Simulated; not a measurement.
Species: Db II. Configuration: [Rn] 5f14 7s2 6d(up 1, down 1) (spins set by hand, not the high-spin state).

Method: scalar-relativistic Kohn-Sham, SCAN, spin-polarised, spherical densities, finite nucleus; meta-GGA in the generalised Kohn-Sham scheme; Fermi nuclear charge, rms radius 5.96 fm (estimated from 0.836 A^(1/3) + 0.57 fm); computed with a radial shooting solver on a logarithmic mesh with Libxc functionals.

Energy parts (Ry):
| part | energy |
|---|---|
| total | -78907.6327 |
| kinetic | 99325.2599 |
| electron-nucleus | -205661.6584 |
| Hartree | 28637.3765 |
| exchange-correlation | -1208.6107 |

Orbitals (lengths in bohr, moments of r in powers of bohr):
1s: occ. 2; eigenvalue (Ry) -11891.88; <1/r> 159.7
2s: occ. 2; eigenvalue (Ry) -2350.638; <1/r> 37.76
2p: occ. 6; eigenvalue (Ry) -1842.038; <1/r> 28.73
3s: occ. 2; eigenvalue (Ry) -619.6617; <1/r> 13.67
3p: occ. 6; eigenvalue (Ry) -482.1152; <1/r> 11.20
3d: occ. 10; eigenvalue (Ry) -386.4904; <1/r> 10.19
4s: occ. 2; eigenvalue (Ry) -171.0915; <1/r> 5.985
4p: occ. 6; eigenvalue (Ry) -126.3520; <1/r> 5.045
4d: occ. 10; eigenvalue (Ry) -89.73604; <1/r> 4.534
4f: occ. 14; eigenvalue (Ry) -54.03052; <1/r> 4.185
5s: occ. 2; eigenvalue (Ry) -41.54354; <1/r> 2.790
5p: occ. 6; eigenvalue (Ry) -27.04003; <1/r> 2.343
5d: occ. 10; eigenvalue (Ry) -14.14415; <1/r> 1.986
6s: occ. 2; eigenvalue (Ry) -6.75256; <1/r> 1.197
6p: occ. 6; eigenvalue (Ry) -3.36921; <1/r> 0.9075
5f: occ. 14; eigenvalue (Ry) -2.37860; <1/r> 1.468
7s: occ. 2; eigenvalue (Ry) -1.00824; <1/r> 0.4428
6d: occ. 2; eigenvalue (Ry) -0.80442; <1/r> 0.5673

The highest occupied level is 6d at -10.945 eV. Summed over all electrons, <r^2> = 71.50 bohr^2, which gives a Langevin (diamagnetic) susceptibility term of -56.6 x 10^-6 cm^3/mol. The electron density at the nucleus is 2.136e+07 e/bohr^3 (large components only). The density falls to 0.001 e/bohr^3 at r = 4.48 bohr.

The calculation behind this took 0.42 s on one thread (processor not recorded).
